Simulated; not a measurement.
A set of 12 reactions (atomization), with CCSD(T)/CBS values in kJ/mol:

```json
{"reaction": "`C[Te][GeH3]` → C• + Ge• + 6 H• + Te•", "ΔE": "2689.1"}
{"reaction": "`O[Si]1(F)CO1` → C• + F• + 3 H• + 2 O• + Si•", "ΔE": "3321.6"}
{"reaction": "`CN([SiH3])[SiH2]Cl` → C• + Cl• + 8 H• + N• + 2 Si•", "ΔE": "4385.2"}
{"reaction": "`C[Si](Cl)(Cl)C#N` → 2 C• + 2 Cl• + 3 H• + N• + Si•", "ΔE": "3638.0"}
{"reaction": "`[F][GeH]1[O][SiH2]1` → F• + Ge• + 3 H• + O• + Si•", "ΔE": "2272.1"}
{"reaction": "`C[NH][GeH2][SiH3]` → C• + Ge• + 9 H• + N• + Si•", "ΔE": "4103.7"}
{"reaction": "`F[Si]([SiH3])Cl`• → Cl• + F• + 3 H• + 2 Si•", "ΔE": "2154.5"}
{"reaction": "`BNCS` → B• + C• + 6 H• + N• + S•", "ΔE": "3538.0"}
{"reaction": "`FSSF` → 2 F• + 2 S•", "ΔE": "1040.4"}
{"reaction": "`C[O][SnH][OH]`• → C• + 5 H• + 2 O• + Sn•", "ΔE": "2993.6"}
{"reaction": "`CC#[N+][B-](F)(F)F` → B• + 2 C• + 3 F• + 3 H• + N•", "ΔE": "4561.6"}
{"reaction": "`CCC(C)C#N` → 5 C• + 9 H• + N•", "ΔE": "6269.0"}
```

Calculated with an electronic-structure code (gas phase, PBE0-D4/def2-TZVP geometries, no zero-point term in ΔE). CCSD(T)/CBS adds triple-zeta CCSD(T) − MP2 to the extrapolated MP2 energy (def2 sets, frozen cores). Small cases extrapolate CCSD(T) itself. DFT in def2-TZVPP. B3LYP here is the variant with VWN-RPA as its local correlation; programs differ in this. No spin–orbit coupling; open shells (•) take unrestricted orbitals. Spin–orbit coupling would lower the free atoms: a little for B, C, Cl, F, O, S, Si; clearly for Ge; strongly for Sn, Te. Elements past krypton have def2 core potentials. Bonds to Ge, Sn, Te are less sure, by a few kJ/mol each and by 10 to 20 or more in all where they break to atoms, as the def2 sets lack core-valence functions. Scalar relativity is left out up to krypton. Each species was taken in one conformer, which may not be the lowest.

(1) Give the mean, mean absolute and largest difference (level minus CCSD(T)/CBS, kJ/mol) for: PBE-D4, r2SCAN-D4, B3LYP-D4, ωB97M-V, r2SCAN, B3LYP, MP2/def2-TZVPP, SCS-MP2/def2-TZVPP, CCSD/def2-TZVPP, CCSD(T)/def2-TZVPP, HF/def2-QZVPP, SCS-MP2/def2-QZVPP, HF/CBS(def2), CCSD/CBS(def2). (Estimate.)

The largest T1 diagnostic in the set is 0.019, for `FSSF` (customary mark 0.02).

CCSD(T)/CBS is a level of theory with its own doubt, and the functionals carry their triple-zeta basis error, so these figures describe this set and don't rank the functionals.

Answers

(1) The program gave:
```tsv
level	mean	mean absolute	largest
PBE-D4	62.3	64.8	164.9
r2SCAN-D4	3.7	14.9	35.0
B3LYP-D4	-10.9	19.5	-42.3
ωB97M-V	2.9	21.2	-43.0
r2SCAN	-1.2	15.0	33.1
B3LYP	-43.3	43.5	-66.6
MP2/def2-TZVPP	-33.9	49.1	-116.3
SCS-MP2/def2-TZVPP	-52.2	52.2	-77.1
CCSD/def2-TZVPP	-155.0	155.0	-232.9
CCSD(T)/def2-TZVPP	-98.2	98.2	-140.5
HF/def2-QZVPP	-972.2	972.2	-1637.7
SCS-MP2/def2-QZVPP	13.3	21.5	60.3
HF/CBS(def2)	-971.1	971.1	-1636.8
CCSD/CBS(def2)	-57.6	57.6	-92.4
```

Wall times of runs on species here (4 to 15 atoms): PBE-D4/def2-TZVPP single point (12 runs), 0.8 to 21 s each on 2 to 4 threads, plus one NVIDIA H100 GPU for one of the runs; B3LYP-D4/def2-TZVPP single point (12 runs), 1.1 to 15 s each on 2 to 4 threads, plus one NVIDIA H100 GPU for one of the runs; B97M-V/def2-TZVPP single point (10 runs), 2.2 to 19 s each on 2 to 4 threads, plus one NVIDIA H100 GPU for one of the runs; MP2/def2-QZVPP single point (11 runs), 2.9 to 27 s each on 2 to 4 threads, plus one NVIDIA H100 GPU for 3 of the runs; CCSD(T)/def2-QZVPP single point, 37 s on 4 threads; PBE0-D4/def2-TZVP vibrational analysis (10 runs), 10 s to 4.7 min each on 2 to 4 threads, plus one NVIDIA H100 GPU for 2 of the runs. They ran on various AMD EPYC, Arm Neoverse and Intel Xeon processors. The hosts and some GPUs were shared, and the program was a development build.
